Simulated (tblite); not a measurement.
Parent: `[SiH3:1][C:2]1([SiH3:3])[CH:4]=[CH:5][SiH2:6]1`, C3H10Si3.

Computed geometry: GFN2-xTB, gas phase. One conformer each, not checked by frequencies here.

```tsv
coordinate of the parent	value
Si1–C2	1.899 Å
C2–Si3	1.900 Å
C2–C4	1.501 Å
C4=C5	1.338 Å
C5–Si6	1.879 Å
C2–Si6	1.953 Å
Si1–C2–Si3	112.0°
Si1–C2–C4	111.8°
Si1–C2–Si6	116.4°
Si3–C2–C4	111.7°
Si3–C2–Si6	116.2°
C4–C2–Si6	86.2°
C2–C4–C5	106.7°
C4–C5–Si6	94.1°
C2–Si6–C5	73.0°
```

Question: How does the shared frame change in `[SiH3:1][O:2][C:3]1=[CH:4][SiH2:5][C:6]1([SiH3:7])[SiH3:8]` with Si1–O2–C3–C4 0°, C3H12OSi4? Atoms pair as Si1 = Si7, C2 = C6, Si3 = Si8, C4 = C3, C5 = C4, Si6 = Si5 (parent first).

Answer: 
```tsv
parent	relative	value in the relative	change
Si1–C2	Si7–C6	1.898 Å	-0.001
C2–Si3	C6–Si8	1.898 Å	-0.002
C2–C4	C6–C3	1.495 Å	-0.006
C4=C5	C3=C4	1.344 Å	+0.006
C5–Si6	C4–Si5	1.866 Å	-0.013
C2–Si6	C6–Si5	1.948 Å	-0.005
Si1–C2–Si3	Si7–C6–Si8	112.1°	+0.1
Si1–C2–C4	Si7–C6–C3	110.8°	-1.0
Si1–C2–Si6	Si7–C6–Si5	117.4°	+1.0
Si3–C2–C4	Si8–C6–C3	110.6°	-1.1
Si3–C2–Si6	Si8–C6–Si5	117.3°	+1.1
C4–C2–Si6	C3–C6–Si5	85.4°	-0.8
C2–C4–C5	C6–C3–C4	107.5°	+0.8
C4–C5–Si6	C3–C4–Si5	93.2°	-0.9
C2–Si6–C5	C6–Si5–C4	73.9°	+0.9
```

Of the parent's bonds, C5–Si6 changes most (-0.013 Å). Bonds of the relative outside the shared frame: Si1–O2 1.627, O2–C3 1.336 Å. Point group Cs → Cs.

Question: How does the shared frame change in `[CH3:1][S@:2](=[O:3])[C:4]1=[CH:5][SiH2:6][C:7]1([SiH3:8])[SiH3:9]` with C1–S2–C4–C5 -47°, C4H12OSSi3? Atoms pair as Si1 = Si8, C2 = C7, Si3 = Si9, C4 = C4, C5 = C5, Si6 = Si6 (parent first).

Answer: 
```
    parent    relative  value in the relative  change
    Si1–C2      Si8–C7                1.898 Å  -0.001
    C2–Si3      C7–Si9                1.914 Å  +0.014
     C2–C4       C7–C4                1.482 Å  -0.019
     C4=C5       C4=C5                1.337 Å  -0.001
    C5–Si6      C5–Si6                1.888 Å  +0.009
    C2–Si6      C7–Si6                1.944 Å  -0.009
Si1–C2–Si3  Si8–C7–Si9                 110.5°    -1.5
 Si1–C2–C4   Si8–C7–C4                 111.0°    -0.8
Si1–C2–Si6  Si8–C7–Si6                 115.9°    -0.5
 Si3–C2–C4   Si9–C7–C4                 111.2°    -0.5
Si3–C2–Si6  Si9–C7–Si6                 120.3°    +4.1
 C4–C2–Si6   C4–C7–Si6                  85.2°    -1.0
  C2–C4–C5    C7–C4–C5                 109.3°    +2.6
 C4–C5–Si6   C4–C5–Si6                  91.6°    -2.5
 C2–Si6–C5   C7–Si6–C5                  73.8°    +0.8
```

Of the parent's bonds, C2–C4 changes most (-0.019 Å). Bonds of the relative outside the shared frame: C1–S2 1.849, S2=O3 1.481, S2–C4 1.798 Å. Point group Cs → C1.

Question: How does the shared frame change in `[CH3:1][CH2:2][O:3][C:4]1=[CH:5][SiH2:6][C:7]1([SiH3:8])[SiH3:9]` with C1–C2–O3–C4 180°, C2–O3–C4–C5 0°, C5H14OSi3? Atoms pair as Si1 = Si8, C2 = C7, Si3 = Si9, C4 = C4, C5 = C5, Si6 = Si6 (parent first).

Answer: 
```csv
parent,relative,value in the relative,change
Si1–C2,Si8–C7,1.897 Å,-0.002
C2–Si3,C7–Si9,1.897 Å,-0.003
C2–C4,C7–C4,1.495 Å,-0.006
C4=C5,C4=C5,1.348 Å,+0.010
C5–Si6,C5–Si6,1.864 Å,-0.015
C2–Si6,C7–Si6,1.949 Å,-0.004
Si1–C2–Si3,Si8–C7–Si9,112.1°,+0.1
Si1–C2–C4,Si8–C7–C4,110.9°,-0.9
Si1–C2–Si6,Si8–C7–Si6,117.2°,+0.8
Si3–C2–C4,Si9–C7–C4,110.9°,-0.8
Si3–C2–Si6,Si9–C7–Si6,117.2°,+1.0
C4–C2–Si6,C4–C7–Si6,85.5°,-0.7
C2–C4–C5,C7–C4–C5,107.3°,+0.6
C4–C5–Si6,C4–C5–Si6,93.3°,-0.8
C2–Si6–C5,C7–Si6–C5,73.8°,+0.8
```

Of the parent's bonds, C5–Si6 changes most (-0.015 Å). Bonds of the relative outside the shared frame: C1–C2 1.519, C2–O3 1.417, O3–C4 1.343 Å. Point group Cs → Cs.

Question: How does the shared frame change in `[CH3:1][O:2][CH2:3][C:4]1=[CH:5][SiH2:6][C:7]1([SiH3:8])[SiH3:9]` with C1–O2–C3–C4 168°, O2–C3–C4–C5 130°, C5H14OSi3? Atoms pair as Si1 = Si9, C2 = C7, Si3 = Si8, C4 = C4, C5 = C5, Si6 = Si6 (parent first).

Answer: 
```tsv
parent	relative	value in the relative	change
Si1–C2	Si9–C7	1.905 Å	+0.006
C2–Si3	C7–Si8	1.895 Å	-0.005
C2–C4	C7–C4	1.499 Å	-0.002
C4=C5	C4=C5	1.340 Å	+0.002
C5–Si6	C5–Si6	1.878 Å	-0.001
C2–Si6	C7–Si6	1.947 Å	-0.006
Si1–C2–Si3	Si9–C7–Si8	111.1°	-0.9
Si1–C2–C4	Si9–C7–C4	111.7°	-0.1
Si1–C2–Si6	Si9–C7–Si6	117.4°	+1.0
Si3–C2–C4	Si8–C7–C4	112.2°	+0.5
Si3–C2–Si6	Si8–C7–Si6	116.0°	-0.2
C4–C2–Si6	C4–C7–Si6	86.1°	-0.1
C2–C4–C5	C7–C4–C5	107.0°	+0.3
C4–C5–Si6	C4–C5–Si6	93.6°	-0.5
C2–Si6–C5	C7–Si6–C5	73.3°	+0.3
```

Of the parent's bonds, Si1–C2, C2–Si3 and C2–Si6 change most and about equally (-0.006 to +0.006 Å). Bonds of the relative outside the shared frame: C1–O2 1.400, O2–C3 1.411, C3–C4 1.490 Å. Point group Cs → C1.

Cost: 5 timed runs behind this (GFN2-xTB geometry optimisation; inputs of 16 to 23 atoms) needed 0.85 to 1.8 s of wall time each (median 1.5 s), on one thread of various Arm Neoverse and Intel Xeon processors. The hosts were shared, so the times are rough.
